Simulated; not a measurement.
Reaction (redistribution): `[SiH3][B]1[O][GeH2]1` + `CC1[SiH2][SiH2]1` → `[BH]1[O][GeH2]1` + `[SiH3]CC1[SiH2][SiH2]1`

Calculated with an electronic-structure code (gas phase, PBE0-D4/def2-TZVP geometries, no zero-point term in ΔE). CCSD(T)/CBS is the MP2 limit (def2-TZVPP, def2-QZVPP) plus CCSD(T) − MP2 in def2-TZVPP, frozen cores. Functionals use def2-TZVPP. B3LYP here is the variant with VWN-RPA as its local correlation; programs differ in this. For Ge outer-core shells are correlated without core-valence functions, which leaves a few kJ/mol of doubt a bond. Scalar relativity is left out up to krypton. One conformer a species, not always the lowest.

Task: Is it downhill or uphill in electronic energy at CCSD(T)/CBS, and by how much? (An estimate is asked.)

Result: Computed: Uphill: ΔE = +1.5 kcal/mol.

Task: What do these levels give: B3LYP-D4, ωB97X-V, ωB97M-V, B2PLYP, PBE, HF/def2-TZVPP, MP2/def2-TZVPP, CCSD/def2-TZVPP, CCSD(T)/def2-TZVPP, MP2/def2-QZVPP, SCS-MP2/def2-QZVPP, CCSD/CBS(def2)? (Best estimate.)

Result: the program gave: B3LYP-D4 2.2, ωB97X-V 1.3, ωB97M-V 0.6, B2PLYP 2.5, PBE 4.6, HF/def2-TZVPP 1.9, MP2/def2-TZVPP 0.4, CCSD/def2-TZVPP 1.8, CCSD(T)/def2-TZVPP 1.9, MP2/def2-QZVPP 0.1, SCS-MP2/def2-QZVPP 0.6, CCSD/CBS(def2) 1.4 kcal/mol.

Largest T1 diagnostic among the species: 0.017.

From PBE to PBE0 (25 % exact exchange), in def2-TZVPP and without D4, ΔE moves by −1.0 kcal/mol. The D4 term adds −1.6 kcal/mol with B3LYP and −0.9 kcal/mol with PBE0; it sums over pairs of atoms, weighted by their polarisabilities, and B3LYP, whose exchange is more repulsive, gets the larger term.

Wall-clock times of runs on species here (6 to 15 atoms): PBE0-D4/def2-TZVPP single point (4 runs), 1.7 to 3.6 s each on 2 to 4 threads, plus one NVIDIA H100 GPU for one of the runs; CCSD(T)/def2-TZVPP single point (4 runs), 4.3 to 87 s each on 2 to 4 threads, plus one NVIDIA H100 GPU for one of the runs. They ran on various AMD EPYC and Arm Neoverse processors. The hosts and some GPUs were shared, and the program was a development build.
